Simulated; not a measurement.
The numbers below are computed, except where a source is named.
Species: K II. Configuration: [Ne] 3s2 3p5 3d1 (not the ground configuration).

Code: a radial shooting solver on a logarithmic mesh with Libxc functionals. Model: scalar-relativistic Kohn-Sham, LDA (Slater exchange, Perdew-Wang correlation), spin-unpolarised, spherical densities, finite nucleus; Fermi nuclear charge, rms radius 3.4349 fm.

Energy parts (eV):
| part | energy |
|---|---|
| total | -16315.982 |
| kinetic | 16403.306 |
| electron-nucleus | -38697.913 |
| Hartree | 6834.592 |
| exchange-correlation | -855.967 |

Orbitals (lengths in bohr, moments of r in powers of bohr):
orbital  occ.  eigenvalue (eV)      <r^4>      <r>
1s          2        -3523.830  0.0002030  0.08124
2s          2        -363.3920    0.05725   0.3888
2p          6        -291.2945    0.04892   0.3508
3s          2         -44.6679      5.414    1.252
3p          5         -28.0346      9.467    1.394
3d          1          -5.8823      157.5    2.455

The highest occupied level is 3d at -5.882 eV. The electron density at the nucleus is 5176 e/bohr^3 (large components only). Summed over all electrons, <r^2> = 24.36 bohr^2, which gives a Langevin (diamagnetic) susceptibility term of -19.3 x 10^-6 cm^3/mol.

Time and hardware: the calculation behind this took 0.06 s of wall time on one thread (processor not recorded).
